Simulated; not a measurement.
Candidate structures and what became of them. Cl4HSi2, drawn as Cl[Si](Cl)[SiH](Cl)Cl. Multiplicity 2 throughout.

Start A:

```xyz
7

Cl     2.1041    -1.6611    -0.2994
Si     1.2696    -0.0679     0.6575
Cl     2.3807     1.5519     0.1206
Si    -0.9701     0.1676     0.1313
Cl    -1.0571     0.4395    -1.8718
Cl    -1.8440    -1.6040     0.5781
H     -1.8835     1.1741     0.6837
```
Charge 0, spin multiplicity 2.

Level of theory: B3LYP (VWN5)/def2-TZVP, unrestricted.

```json
[
 {"": "A", "start": "torsions set: Cl1-Si2-Si4-Cl5 = -60 deg", "first stationary point": "minimum", "final structure": "same bonds", "point group; torsions Cl1-Si2-Si4-Cl5 (°)": "C1; -57", "ΔE (kcal/mol)": "0.1"},
 {"": "B", "start": "torsions set: Cl1-Si2-Si4-Cl5 = 90 deg", "first stationary point": "minimum", "final structure": "same bonds", "point group; torsions Cl1-Si2-Si4-Cl5 (°)": "Cs; 62", "ΔE (kcal/mol)": "0.0"},
 {"": "C", "start": "torsions set: Cl1-Si2-Si4-Cl5 = 180 deg", "first stationary point": "minimum", "final structure": "same bonds", "point group; torsions Cl1-Si2-Si4-Cl5 (°)": "C1; 177", "ΔE (kcal/mol)": "0.1"},
 {"": "D", "start": "torsions set: Cl1-Si2-Si4-Cl5 = 0 deg", "first stationary point": "minimum", "final structure": "same bonds", "point group; torsions Cl1-Si2-Si4-Cl5 (°)": "C1; -57", "ΔE (kcal/mol)": "0.1"},
 {"": "E", "start": "torsions set: Cl1-Si2-Si4-Cl5 = 60 deg", "first stationary point": "minimum", "final structure": "same bonds", "point group; torsions Cl1-Si2-Si4-Cl5 (°)": "Cs; 61", "ΔE (kcal/mol)": "0.0"},
 {"": "F", "start": "reference geometry (rough xTB geometry)", "first stationary point": "minimum", "final structure": "same bonds", "point group; torsions Cl1-Si2-Si4-Cl5 (°)": "Cs; 62", "ΔE (kcal/mol)": "0.0"},
 {"": "G", "start": "flat 2D drawing taken as the geometry", "first stationary point": "first-order saddle (Cs; mode on H; against the end: Si–Si 2.32 against 2.38 Å; Cl–Si 2.05/2.10/2.12 against 2.06/2.07 Å; sorted bond angles differing by up to 66°; Cl–Si–Si–H torsions 0/180° against 59/178°, perhaps another electronic state)", "final structure": "same bonds", "point group; torsions Cl1-Si2-Si4-Cl5 (°)": "C1; -62", "ΔE (kcal/mol)": "0.1"}
]
```

A symmetric start tends to keep its symmetry and may stop on a saddle point; such points were followed down their imaginary modes. ΔE is the electronic energy of the final structure above the lowest one found. Bonds are judged by distance (1.2 times the sum of covalent radii, 1.32 for bridging hydrogen, 1.5 where pieces are held stiffly; atoms across a flat four-ring of two O, N, S or halogen bridges, and doubly bridged s-block atoms, are not joined). A few starts can't show that the lowest structure is among them.
